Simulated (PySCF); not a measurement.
Isomers of C5H16BNOSi, from PBE0-D3(BJ)/def2-SVP geometry optimisation, gas phase in PySCF 2.14.0. One conformer each, no zero-point energy, no frequencies.

Problem. Which is lower in electronic energy at this level?
A. `[CH3:1][N+:2]1([CH3:3])[CH2:4][CH2:5][CH2:6][B@H-:7]1[O:8][SiH3:9]` with C6–B7–O8–Si9 -21°, C1–N2–C4–C5 164°, N2–C4–C5–C6 -31°, C4–C5–C6–B7 2°, C5–C6–B7–O8 -88°: A = 2116, B = 1018, C = 855.0 MHz, dipole 4.57 D
B. `[CH3:1][N:2]([CH3:3])[BH:4][O:5][Si:6]([CH3:7])([CH3:8])[CH3:9]` with N2–B4–O5–Si6 180°: A = 2322, B = 634.2, C = 597.0 MHz, dipole 0.17 D

Solution. B. That is `CN(C)BO[Si](C)(C)C`, 49.4 kcal/mol below the other.

```
                    SMILES                                                       mapped SMILES      E (Eh)  relative (kcal/mol)  relative (kJ/mol)  dipole (D)
        CN(C)BO[Si](C)(C)C     [CH3:1][N:2]([CH3:3])[BH:4][O:5][Si:6]([CH3:7])([CH3:8])[CH3:9]  -643.76871                  0.0                0.0        0.17
C[N+]1(C)CCC[B@H-]1O[SiH3]  [CH3:1][N+:2]1([CH3:3])[CH2:4][CH2:5][CH2:6][B@H-:7]1[O:8][SiH3:9]  -643.68995                 49.4              206.8        4.57
```

As drawn, the lower has an Si–C bond, which the higher lacks.

Two timed runs behind this (PBE0-D3(BJ)/def2-SVP geometry optimisation; inputs of 25 atoms) took 10 min of wall time each, on one thread of Arm Neoverse N1 or Intel Xeon at 2.7 GHz. The hosts were shared with other jobs, which can slow a run.
